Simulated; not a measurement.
Task: Isoelectronic series with 59 electrons, each ion in its NIST ground configuration. Calculated with a radial shooting solver on a logarithmic mesh with Libxc functionals: Dirac Kohn-Sham, PBE, spin-unpolarised, spherical densities, finite nucleus; open shells fill j = l - 1/2 first; Fermi nuclear charge, rms radius of each element as measured or else 0.836 A^(1/3) + 0.57 fm. Total energies (hartree) and orbital eigenvalues (eV) (* marks an orbital that is empty in some or all of the ions):

| ion | configuration | E (hartree) | 4f7/2* | 4f5/2 | 4d5/2 | 4d3/2 | 4p3/2 |
|---|---|---|---|---|---|---|---|
| Pr | [Xe] 4f3 6s2 | -9242.1627 | -0.9983 | -1.3359 | -108.7367 | -112.3418 | -208.6731 |
| Sm3+ | [Xe] 4f5 | -10432.3817 | -31.9660 | -32.5656 | -157.6154 | -162.4408 | -270.4294 |
| Tb6+ | [Kr] 4d10 4f8 5s2 5p3 | -11708.4648 | -81.4867 | -82.3796 | -224.9164 | -231.1507 | -350.9511 |
| Er9+ | [Kr] 4d10 4f10 5s2 5p1 | -13074.7904 | -147.9188 | -149.2317 | -310.8494 | -318.8592 | -451.2581 |
| W15+ | [Kr] 4d10 4f11 5s2 | -16085.4316 | -346.2454 | -348.9611 | -551.7194 | -564.8868 | -724.8217 |
| Ir18+ | [Kr] 4d10 4f12 5s1 | -17733.5642 | -463.7474 | -467.3797 | -690.9088 | -707.3762 | -881.6389 |
| Hg21+ | [Kr] 4d10 4f13 | -19481.9869 | -594.7025 | -599.4418 | -844.1212 | -864.4847 | -1053.505 |
| Bi24+ | [Kr] 4d10 4f13 | -21332.5451 | -752.6454 | -758.8367 | -1024.498 | -1049.719 | -1253.922 |
| Rn27+ | [Kr] 4d10 4f13 | -23288.9943 | -926.6016 | -934.5290 | -1221.065 | -1251.988 | -1471.615 |
| Ac30+ | [Kr] 4d10 4f13 | -25356.4819 | -1116.350 | -1126.331 | -1433.657 | -1471.217 | -1706.493 |
| U33+ | [Kr] 4d10 4f13 | -27538.7957 | -1321.734 | -1334.120 | -1662.174 | -1707.404 | -1958.546 |
| Am36+ | [Kr] 4d10 4f13 | -29842.9225 | -1542.628 | -1557.808 | -1906.545 | -1960.583 | -2227.804 |

Estimate the row of Lu12+ ([Kr] 4d10 4f11 5s2).

Result: E (hartree) -14533.3182; 4f7/2* -234.8616; 4f5/2 -236.7637; 4d5/2 -418.6765; 4d3/2 -428.9455; 4p3/2 -574.7537.

Timing: 13 timed runs behind this took 0.13 to 0.16 s of wall time each (median 0.14 s), on one thread (processor not recorded).
